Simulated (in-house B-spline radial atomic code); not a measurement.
Atomic self-consistent-field run: Te6+. Computed with a radial B-spline atomic code at the basis-set limit: scalar-relativistic (X2C) M06-2X, spin-polarised, spherical fractional occupations, Fermi nucleus of rms radius 4.7423 fm.

Command:
```bash
python run_scf.py task.json out
```
Settings (nuclear radius in fm, mass in u):
```
Z                52
configuration    [Kr] 4d10
hamiltonian      x2c
method           m062x
spin_polarised   True
nucleus          fermi
rms_radius       4.7423
atomic_mass      129.90622
speed_of_light   137.035999084
```

Output (hartree, bohr):
```
 radial grid: 66 intervals, B-splines of order 8, outer radius 15.5224 bohr

 iter        energy (Eh)    residual
    1       -6786.287084    1.92e-01
    2       -6786.301815    5.77e-03
    3       -6786.301922    4.20e-03
    4       -6786.301972    3.07e-03
    5       -6786.301995    2.26e-03
    6       -6786.302006    1.68e-03
    7       -6786.302011    1.25e-03
    8       -6786.302010    9.38e-04
    9       -6786.302016    7.07e-04
   10       -6786.302017    5.35e-04
   11       -6786.302017    4.08e-04
   12       -6786.302017    3.12e-04
   13       -6786.302017    2.39e-04
   14       -6786.302017    1.85e-04
   15       -6786.302017    1.43e-04
   16       -6786.302018    1.11e-04
   17       -6786.302018    1.50e-05
   18       -6786.302018    4.82e-06
   19       -6786.302018    4.69e-06
   20       -6786.302018    3.40e-06
   21       -6786.302018    1.43e-06
   22       -6786.302018    7.60e-07
   23       -6786.302018    2.08e-07

 total energy                     -6786.30202
 kinetic                            7177.8778
 electron-nucleus                 -16362.3525
 Hartree                            2574.4170
 exact exchange                      -93.4029
 exchange-correlation                -82.8414

 orbital      occ     eigenvalue          <r>       <r^2>       <1/r>       r_max
 1s up      1.000     -1170.2378    0.0272216  0.00101396     58.2759     0.01721
 1s down    1.000     -1170.2378    0.0272216  0.00101396     58.2759     0.01721
 2s up      1.000      -183.3185      0.11943    0.016881      13.239      0.1013
 2s down    1.000      -183.3185      0.11943    0.016881      13.239      0.1013
 2p up      3.000      -165.0854     0.104486   0.0133459     12.2499     0.08082
 2p down    3.000      -165.0854     0.104486   0.0133459     12.2499     0.08082
 3s up      1.000       -39.2742     0.321981    0.118622     4.66262      0.2928
 3s down    1.000       -39.2742     0.321981    0.118622     4.66262      0.2928
 3p up      3.000       -33.2987     0.319518     0.11853     4.35768      0.2859
 3p down    3.000       -33.2987     0.319518     0.11853     4.35768      0.2859
 3d up      5.000       -24.1271     0.295856    0.103623     4.09965       0.237
 3d down    5.000       -24.1271     0.295856    0.103623     4.09965       0.237
 4s up      1.000        -9.1847     0.764863    0.660919     1.84416      0.7011
 4s down    1.000        -9.1847     0.764863    0.660919     1.84416      0.7011
 4p up      3.000        -7.2823     0.817162    0.760177     1.67411      0.7359
 4p down    3.000        -7.2823     0.817162    0.760177     1.67411      0.7359
 4d up      5.000        -4.4148     0.943548     1.03424     1.39664      0.8031
 4d down    5.000        -4.4148     0.943548     1.03424     1.39664      0.8031
```


States collapsed into the nucleus by a negative tau potential were left out of the aufbau.

One-electron X2C: radii and densities carry no picture-change correction, so inner-shell <1/r> comes out high (for 1s by about 2 % at Z = 33, 5 % at 54, 10 % at 75, 30 % at 118) and <r> low.

The calculation behind this took 1.5 s of wall time on one thread (processor not recorded).
